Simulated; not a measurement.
Question: The mean radii <r> (bohr) of the occupied orbitals of an atom or ion are listed with their occupations. All-electron calculation, Dirac Kohn-Sham, LDA (Slater exchange, VWN5 correlation), spin-unpolarised, spherical densities, point nucleus. Program: a radial shooting solver on a logarithmic mesh with Libxc functionals.

| orbital | occ. | <r> |
|---|---|---|
| 1s1/2 | 2 | 0.009725 |
| 2s1/2 | 2 | 0.03998 |
| 2p1/2 | 2 | 0.03116 |
| 2p3/2 | 4 | 0.04462 |
| 3s1/2 | 2 | 0.1062 |
| 3p1/2 | 2 | 0.09852 |
| 3p3/2 | 4 | 0.1225 |
| 3d3/2 | 4 | 0.1044 |
| 3d5/2 | 6 | 0.1109 |
| 4s1/2 | 2 | 0.2283 |
| 4p1/2 | 2 | 0.2244 |
| 4p3/2 | 4 | 0.2684 |
| 4d3/2 | 4 | 0.2597 |
| 4d5/2 | 6 | 0.2713 |
| 4f5/2 | 6 | 0.2505 |
| 4f7/2 | 8 | 0.2559 |
| 5s1/2 | 2 | 0.4516 |
| 5p1/2 | 2 | 0.4602 |
| 5p3/2 | 4 | 0.5469 |
| 5d3/2 | 4 | 0.5785 |
| 5d5/2 | 6 | 0.6044 |
| 6s1/2 | 2 | 0.9257 |
| 6p1/2 | 2 | 0.9920 |
| 5f5/2 | 6 | 0.7036 |
| 5f7/2 | 8 | 0.7208 |
| 6p3/2 | 4 | 1.232 |
| 6d3/2 | 4 | 1.667 |
| 7s1/2 | 2 | 2.442 |
| 6d5/2 | 6 | 1.829 |

Name the element and its charge. Open shells, if any, fill j = l - 1/2 first.

Answer: Z = 112, copernicium, charge 0: Cn in [Rn] 5f14 6d10 7s2. The 1s radius gives Z: for a bare nucleus <r> = (2 gamma + 1)/(2Z) with gamma = sqrt(1 - (Z/c)^2), 0.009609 bohr for Z = 112, and screening makes it slightly larger (0.009725 here). The occupations add up to 112, and the charge is Z minus that.

The calculation behind this took 0.25 s on one thread (processor not recorded).
